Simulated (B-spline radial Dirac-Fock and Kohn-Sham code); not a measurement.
**2p1/2 emission of Cm⁺**

System: the Cm⁺ ion, configuration [Rn] 5f7 7s2.

Input file task.json (cfg lists n, l and occupation; rrms is the nuclear radius in fm):

```json
{"items": [{
  "Z": 96,
  "q": 1,
  "cfg": [[1, 0, 2], [2, 0, 2], [2, 1, 6], [3, 0, 2], [3, 1, 6], [3, 2, 10], [4, 0, 2], [4, 1, 6], [4, 2, 10], [4, 3, 14], [5, 0, 2], [5, 1, 6], [5, 2, 10], [5, 3, 7], [6, 0, 2], [6, 1, 6], [7, 0, 2]],
  "A": 247,
  "rrms": 5.8153,
  "do": ["binding", "quiet", "decay"],
  "holes": ["K", "L1", "L2", "L3", "M1", "M2", "M3", "M4", "M5", "N1", "N2", "N3", "N4", "N5", "N6", "N7"]
}]}
```

Launch: `python xray_run.py task.json out`

These are calculated numbers from an atomic code on a B-spline grid; the model is one-electron (LDA, Dirac) transition rates at Dirac-Fock energies.

```
 line  multipole  energy (eV)  width (meV)  share (%)
   Lη         E1      17306.7          111       2.11
L2-M3         E2      18805.3         6.13      0.117
  Lβ1         E1      19425.1         3960       75.5
  Lγ5         E1      21960.5         30.7      0.586
L2-N3         E2      22438.7         1.91     0.0365
  Lγ1         E1      22727.8          923       17.6
L2-N6         E2      23163.8         6.48      0.124
L2-O1         E1      23262.6         8.32      0.159
  Lγ6         E1      23522.8          194       3.70
L2-P1         E1      23597.0         1.74     0.0332
```

The listed lines hold 99.9 % of the radiative rate. The radiative width is 5.24 eV in the length form and 5.38 eV in the velocity form; the two differ because the transition energies are not eigenvalue differences of the potential that gave the orbitals.
